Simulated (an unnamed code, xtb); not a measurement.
Isomers of C3H8OSSi in order of energy

5 gas-phase structures of C3H8OSSi, from a drawn sample of its isomers (lower ones may exist). Each was relaxed with GFN2-xTB; where two conformers were screened, the lower at r2SCAN-D4/def2-SVP//GFN2-xTB is listed:

A. `C[SiH2][C@@H](S)C=O`, a singlet
B. `C[Si@@H](C=O)CS`, a singlet
C. `C[Si@@H](S)CC=O`, a singlet
D. `O=CC[SiH2]CS`, a singlet
E. `C[Si](C)(S)C=O`, a singlet

Make a reasoned guess at their ranking by r2SCAN-D4/def2-SVP//GFN2-xTB single-point energy.

Calculated order at r2SCAN-D4/def2-SVP//GFN2-xTB: C (0.0), E (10.7), A (106.8), D (112.1), B (132.4) kJ/mol.

Energies above the lowest of each column, in kJ/mol; the last columns are at r2SCAN-D4/def2-SVP geometries and were run for some of them only (a dash: not run or not comparable):

```json
{"structure": "C", "GFN2-xTB": "0.0", "HF/STO-3G": "24.6", "r2SCAN-D4/def2-SVP//GFN2-xTB": "0.0", "r2SCAN-D4/def2-SVP": "0.0", "CCSD(T)/def2-SVP + ΔMP2/def2-TZVPP": "0.0"}
{"structure": "E", "GFN2-xTB": "74.3", "HF/STO-3G": "0.0", "r2SCAN-D4/def2-SVP//GFN2-xTB": "10.7", "r2SCAN-D4/def2-SVP": "10.9", "CCSD(T)/def2-SVP + ΔMP2/def2-TZVPP": "5.4"}
{"structure": "A", "GFN2-xTB": "72.7", "HF/STO-3G": "127.9", "r2SCAN-D4/def2-SVP//GFN2-xTB": "106.8", "r2SCAN-D4/def2-SVP": "106.1", "CCSD(T)/def2-SVP + ΔMP2/def2-TZVPP": "111.1"}
{"structure": "D", "GFN2-xTB": "80.5", "HF/STO-3G": "124.6", "r2SCAN-D4/def2-SVP//GFN2-xTB": "112.1", "r2SCAN-D4/def2-SVP": "–", "CCSD(T)/def2-SVP + ΔMP2/def2-TZVPP": "–"}
{"structure": "B", "GFN2-xTB": "153.4", "HF/STO-3G": "95.4", "r2SCAN-D4/def2-SVP//GFN2-xTB": "132.4", "r2SCAN-D4/def2-SVP": "–", "CCSD(T)/def2-SVP + ΔMP2/def2-TZVPP": "–"}
```

CCSD(T)/def2-SVP + ΔMP2/def2-TZVPP puts C lowest of those it was run on; HF/STO-3G picks E. Flexible structures stand in one conformer each, not always the lowest. Frequencies (GFN2-xTB) were run for A, C, E alone. The ΔMP2 step shifts differences by up to 15.0 kJ/mol, which makes them less sure. ΔMP2 is the change of the MP2 energy from the smaller to the larger basis.

Over these structures GFN2-xTB departs from r2SCAN-D4/def2-SVP//GFN2-xTB by 30.8 kJ/mol on average once a common shift is removed. The r2SCAN-D4/def2-SVP//GFN2-xTB energy: about 1.4 s on a shared host (unnamed code, xtb 6.7.1).

Hardware for the timed runs behind this: 2 threads of Intel Xeon 6975P-C (Granite Rapids). The machines were shared, and the unnamed code was a development build.
